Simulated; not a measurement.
Trial structure: C2H5NSi (intended: SMILES C[SiH2]C#N), positions of C1 and Si2 exchanged; pre-relaxed with PBE0/def2-TZVP. The geometry shown is the pre-relaxed one.

```xyz
9

C      0.5211    -0.6254    -0.0305
Si    -1.1383     0.3027    -0.0423
C      1.6420     0.2703     0.1333
N      2.5114     1.0126     0.2653
H     -1.3111     1.0160     1.2453
H     -2.2149    -0.7051    -0.2147
H     -1.1557     1.2633    -1.1707
H      0.6290    -1.1775    -0.9686
H      0.5163    -1.3568     0.7828
```
Charge 0, spin multiplicity 1.

Level of theory: frozen-core MP2/def2-TZVP, restricted as run.

After 7 energy evaluations the energy has fallen by 0.56 kcal/mol and it keeps the bonding that the shown geometry already has (SMILES N#CC[SiH3]), which is not the intended one. The end point (Cs): minimum.

Final geometry:
```xyz
9

C      0.5145    -0.6384    -0.0323
Si    -1.1389     0.3007    -0.0425
C      1.6326     0.2719     0.1329
N      2.5038     1.0421     0.2678
H     -1.2950     1.0114     1.2404
H     -2.2224    -0.6886    -0.2135
H     -1.1402     1.2577    -1.1648
H      0.6291    -1.1888    -0.9695
H      0.5164    -1.3680     0.7815
```

Another start of this set ends 14.0 kcal/mol lower at this level (the intended structure, SMILES C[SiH2]C#N; Cs). Bonds are judged by distance (1.2 times the sum of covalent radii, 1.32 for bridging hydrogen, 1.5 where pieces are held stiffly; atoms across a flat four-ring of two O, N, S or halogen bridges, and doubly bridged s-block atoms, are not joined).
